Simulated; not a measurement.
Species: neutral manganese. Configuration: [Ar] 3d5 4s2. All-electron calculation, non-relativistic Kohn-Sham, PBE, spin-polarised, spherical densities, point nucleus; open shells are filled with parallel spins first. Program: a radial shooting solver on a logarithmic mesh with Libxc functionals.

Unscreened Slater integrals over Kohn-Sham orbitals (hartree). They are taken over the spin-up orbitals.

\begin{tabular}{lr}
integral & value \\ \hline
F0(4s,4s) & 0.29714 \\
F0(4s,3d) & 0.37769 \\
G2(4s,3d) & 0.047733 \\
F0(4s,3p) & 0.38758 \\
G1(4s,3p) & 0.021017 \\
F0(4s,3s) & 0.38904 \\
G0(4s,3s) & 0.014973 \\
F0(3d,3d) & 0.79462 \\
F2(3d,3d) & 0.35978 \\
F4(3d,3d) & 0.22241 \\
F0(3d,3p) & 0.88247 \\
F2(3d,3p) & 0.41077 \\
G1(3d,3p) & 0.50962 \\
G3(3d,3p) & 0.30692 \\
F0(3d,3s) & 0.90180 \\
G2(3d,3s) & 0.38443 \\
F0(3p,3p) & 0.99759 \\
F2(3p,3p) & 0.49898 \\
F0(3p,3s) & 1.0218 \\
G1(3p,3s) & 0.67735 \\
F0(3s,3s) & 1.0482 \\
\end{tabular}

Derived for the open shells (J is the average intra-shell exchange parameter used in DFT+U). 3d: Racah B = F2/49 - 5 F4/441 = 0.004821 hartree, C = 35 F4/441 = 0.01765 hartree, C/B = 3.66, F4/F2 = 0.618, J = (F2 + F4)/14 = 0.04159 hartree.

The calculation behind this took 0.17 s of wall time on one thread (processor not recorded).
